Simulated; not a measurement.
System: H2S2, charge 0, triplet. This triplet is an excited state, 2.4 eV above the singlet at CCSD(T)/cc-pV(Q+d)Z. H2S2 (parent SMILES SS, triplet).
B3LYP-D3(BJ)/def2-TZVP minimum from the program:
```xyz
4

S     -1.0517     0.0315     0.7307
S      1.0517    -0.0315    -0.7307
H     -1.7376    -0.0281    -0.4225
H      1.7376     0.0281     0.4225
```
Charge 0, spin multiplicity 3.

Total energies in aug-cc-pV(D+d)Z, 14 correlated electrons, 10 frozen orbitals. Open shells are spin-unrestricted; no spin-orbit coupling. Cores are frozen in correlated methods. No relativity. The UHF reference of H2S2 (parent SMILES SS, triplet) is spin-contaminated (<S^2> up to 0.07 over the pure value in the sets run). The determinant of H2S2 (parent SMILES SS, triplet) is a saddle point of the SCF energy; a lower one exists, which strains HF and MP2. The spin of H2S2 (parent SMILES SS, triplet) was assumed, and the state is the lowest found for it at CCSD(T), though not at HF.

| method | program | energy (Eh) | minus CCSDT(Q) (mEh) |
|---|---|---|---|
| HF | unnamed code | -796.15862 | 346.36 |
| MP2 | unnamed code | -796.44792 | 57.06 |
| CCSD | unnamed code | -796.48614 | 18.85 |
| CCSD(T) | unnamed code | -796.50139 | 3.59 |
| CCSDT(Q) | unnamed code | -796.50498 | 0.00 |

Rough core times of the program's runs on a shared machine: CCSD(T) 90 s, CCSDT(Q) 20 min.
